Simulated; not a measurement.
Program: an electronic-structure code. Geometries: PBE0-D4/def2-TZVP. ΔE: electronic, gas phase. CCSD(T)/CBS is the MP2 limit (def2-TZVPP, def2-QZVPP) plus CCSD(T) − MP2 in def2-TZVPP, frozen cores. DFT in def2-TZVPP. Each species was taken in one conformer, which may not be the lowest.

`O[SiH](O)C[SiH](O)Cl` + `C=C[SiH2]O` → `C=C[SiH](O)[SiH](O)O` + `C[SiH](O)Cl`  (formal exchange of groups at the Si–C bond)

`O[SiH](O)C[SiH](O)Cl`:

```xyz
14

O     0.563    2.145   -0.652
Si   -0.515    0.941   -0.896
O     0.103   -0.281   -1.837
C    -0.979    0.070    0.680
Si    0.364   -1.046    1.314
O     0.755   -2.173    0.208
Cl    1.999    0.179    1.730
H     1.287    1.951   -0.048
H    -1.649    1.583   -1.597
H     0.405   -0.049   -2.717
H    -1.240    0.815    1.438
H    -1.865   -0.550    0.500
H     0.058   -1.742    2.578
H     0.714   -1.842   -0.701
```

`C=C[SiH2]O`:

```xyz
10

C     0.606   -0.782    1.308
C    -0.285   -0.882    0.325
Si   -0.637    0.505   -0.859
O     0.403    1.765   -0.635
H     1.168    0.133    1.473
H     0.809   -1.600    1.994
H    -0.825   -1.821    0.211
H    -0.550   -0.022   -2.251
H    -1.995    1.061   -0.639
H     1.308    1.644   -0.926
```

`C=C[SiH](O)[SiH](O)O`:

```xyz
15

C     0.459    2.230   -0.656
C    -0.327    1.389   -1.327
Si   -0.560   -0.397   -0.866
O    -2.045   -0.700   -0.170
Si    0.828   -1.241    0.833
O     1.386    0.039    1.714
O    -0.122   -2.266    1.704
H     0.585    3.265   -0.964
H     1.009    1.916    0.226
H    -0.847    1.770   -2.207
H    -0.445   -1.198   -2.123
H    -2.835   -0.538   -0.687
H     1.986   -2.066    0.399
H     1.986   -0.154    2.437
H    -1.059   -2.050    1.686
```

`C[SiH](O)Cl`:

Cartesian coordinates in Å:
```
C 0.557 -0.688 -0.793
Si -0.064 0.220 0.697
O -1.674 0.510 0.652
Cl 0.966 2.006 0.811
H 1.628 -0.885 -0.701
H 0.037 -1.643 -0.898
H 0.399 -0.104 -1.703
H 0.166 -0.516 1.956
H -2.015 1.100 -0.022
```

```tsv
level	ΔE (kJ/mol)
B2PLYP	50.3
PBE	37.2
r2SCAN	52.5
PBE0	43.5
MP2/def2-TZVPP	61.3
SCS-MP2/def2-TZVPP	57.8
SCS-MP2/def2-QZVPP	57.1
HF/CBS(def2)	51.3
```

Problem. What does CCSD(T)/CBS give? (Estimate.)

Solution. Computed: +54.2 kJ/mol. The listed levels differ from it by -3.9, -17.0, -1.7, -10.7, 7.1, 3.6, 2.9, -2.9 kJ/mol.

Largest T1 diagnostic among the species: 0.012.

From PBE to PBE0 (25 % exact exchange), in def2-TZVPP and without D4, ΔE moves by +6.3 kJ/mol. In def2-TZVPP, CCSD(T) changes the Hartree–Fock value by +4.3 kJ/mol (the triples alone add +0.8 kJ/mol) and MP2 changes it by +10.3 kJ/mol.

CCSD(T)/CBS has its own doubt, a few kJ/mol and more with outer-core shells, so smaller differences from it don't rank the levels.

Wall-clock times of runs on species here (9 to 15 atoms): PBE0-D4/def2-TZVPP single point (4 runs), 4.2 to 9.5 s each on 2 threads, plus one NVIDIA H100 GPU for 2 of the runs; MP2/def2-QZVPP single point (4 runs), 9.5 to 40 s each on 2 threads, plus one NVIDIA H100 GPU for 2 of the runs; PBE0-D4/def2-TZVP relaxation (4 runs), 41 to 84 s each on 2 threads, plus one NVIDIA H100 GPU for 2 of the runs; CCSD(T)/def2-TZVPP single point (4 runs), 19 s to 2.8 min each on 2 threads, plus one NVIDIA H100 GPU for 2 of the runs; PBE0-D4/def2-TZVP vibrational analysis (2 runs), 2.5 to 4 min each on 2 threads. The processor was AMD EPYC 7R13 (where recorded). Some hosts and some GPUs were shared with other jobs. The program was a development build.
